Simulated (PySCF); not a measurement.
Deuteron quadrupole couplings in PhCHF2

PhCHF2, C₇H₆F₂.
SMILES with atom numbers: `[F:1][CH:2]([F:3])[c:4]1[cH:5][cH:6][cH:7][cH:8][cH:9]1` (hydrogens: H10 on C2; H11 on C5; H12 on C6; H13 on C7; H14 on C8; H15 on C9)

Cartesian coordinates in Å at the PBE0-D3(BJ)/def2-TZVP level; atoms count from 1:
```
atom  x, y, z in Å
F1     2.6346   -0.3480    1.2567
C2     2.1813    0.0434    0.0329
F3     2.7075   -0.8283   -0.8670
C4     0.6877    0.0225   -0.0083
C5     0.0057   -1.1889   -0.0196
C6    -1.3779   -1.1989   -0.0306
C7    -2.0842   -0.0025   -0.0296
C8    -1.4046    1.2051   -0.0202
C9    -0.0173    1.2162   -0.0101
H10    2.5956    1.0350   -0.1738
H11    0.5638   -2.1176   -0.0250
H12   -1.9105   -2.1426   -0.0409
H13   -3.1679   -0.0141   -0.0394
H14   -1.9533    2.1394   -0.0238
H15    0.5197    2.1592   -0.0056
```

Level: PBE0/pcSseg-2 (PySCF, non-relativistic); Q(2H) = 0.00286 b; rigid geometry, the same for H and D, with no vibrational averaging.

Task: Tabulate Vzz, the asymmetry η and χzz = 234.96 MHz × Q × Vzz for every hydrogen position.

Result: 
| atom | bonded to | bond length (Å) | Vzz (au) | η | χzz (kHz) |
| --- | --- | --- | --- | --- | --- |
| H10 | C2 | 1.094 | 0.2612 | 0.02 | 176 |
| H11 | C5 | 1.084 | 0.2921 | 0.06 | 196 |
| H12 | C6 | 1.084 | 0.2949 | 0.06 | 198 |
| H13 | C7 | 1.084 | 0.2947 | 0.06 | 198 |
| H14 | C8 | 1.084 | 0.2954 | 0.06 | 198 |
| H15 | C9 | 1.085 | 0.2923 | 0.07 | 196 |

Task: A static deuteron (I = 1) shows a doublet split by (3/2)χ, (3/4)χ(1 + η) and (3/4)χ(1 − η) with the field along z, y and x of the gradient. What are these for H10?

Result: With |χ| = 175.5 kHz and η = 0.023: 263, 135 and 129 kHz, to first order and without motion.

Isolated species at its PBE0-D3(BJ)/def2-TZVP geometry (one conformer only).

Run time: the PBE0/pcSseg-2 NMR shielding run behind this (15 atoms in its input) took 3.7 min of wall time on 2 threads of Intel Xeon at 2.5 GHz, with a peak memory of 2.5 GiB. The host was shared, so the time is rough.
